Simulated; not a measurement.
Initial-state core-level shifts of neutral polonium when its valence configuration changes from [Hg] 6p4. All-electron calculation, scalar-relativistic Kohn-Sham, r2SCAN, spin-polarised, spherical densities, finite nucleus; open shells are filled with parallel spins first (spin-orbit coupling, left out, can overturn this in heavy ions); meta-GGA in the generalised Kohn-Sham scheme; Fermi nuclear charge, rms radius 5.5628 fm. Program: a radial shooting solver on a logarithmic mesh with Libxc functionals. Shifts are changes of the shell-averaged eigenvalues in eV (positive: less bound); the change of the density at the nucleus, which sets a Mossbauer isomer shift, is in e/bohr^3, on a base of 3.486e+06.

| valence | 2s | 2p | 4f | 5p | density at nucleus |
|---|---|---|---|---|---|
| [Xe] 4f14 5d8 6s2 6p6 | -13.678 | -13.688 | -12.995 | -10.843 | +203.2 |
| [Xe] 4f14 5d10 6s1 6p5 | -1.808 | -1.807 | -1.820 | -1.793 | -381.3 |
| [Xe] 4f14 5d9 6s2 6p5 | -6.832 | -6.837 | -6.519 | -5.505 | +98.7 |
| [Xe] 4f14 5d9.5 6s1.5 6p5 | -4.303 | -4.305 | -4.158 | -3.649 | -146.6 |
| [Xe] 4f14 5d9 6s1.5 6p5.5 | -7.699 | -7.703 | -7.388 | -6.352 | -100.8 |

Timing: 6 timed runs behind this took 0.33 s of wall time each, on one thread (processor not recorded).
